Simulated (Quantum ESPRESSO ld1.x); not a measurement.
Q: These are the eigenvalues of the occupied orbitals of an atom or ion with whole-number occupations (Ry). All-electron calculation, Dirac Kohn-Sham, BLYP, spin-unpolarised, spherical densities, point nucleus. Program: ld1.x of Quantum ESPRESSO 7.5.

1s1/2: -7018.76
2s1/2: -1408.34
2p1/2: -1360.59
2p3/2: -1179.77
3s1/2: -467.434
3p1/2: -446.411
3p3/2: -404.528
3d3/2: -371.126
3d5/2: -362.198
4s1/2: -217.280
4p1/2: -208.066
4p3/2: -194.450
4d3/2: -180.123
4d5/2: -177.236

Which element is it, and in what charge state? The configuration may be excited. Open shells, if any, are shared by 2j + 1.

A: Z = 84, polonium, charge +47: Po47+ in [Kr] 4d1. The list shows which subshells hold electrons but not how many an open one holds; the 1s level, -3509.4 hartree, gives Z - s = 83.8 by -(Z - s)^2/2, which with screening and relativity narrows Z to a few neighbours, and the depths of the outer levels then fix element, charge and occupations together.

Cost: the run behind this took 0.87 s of wall time on one thread (processor not recorded).
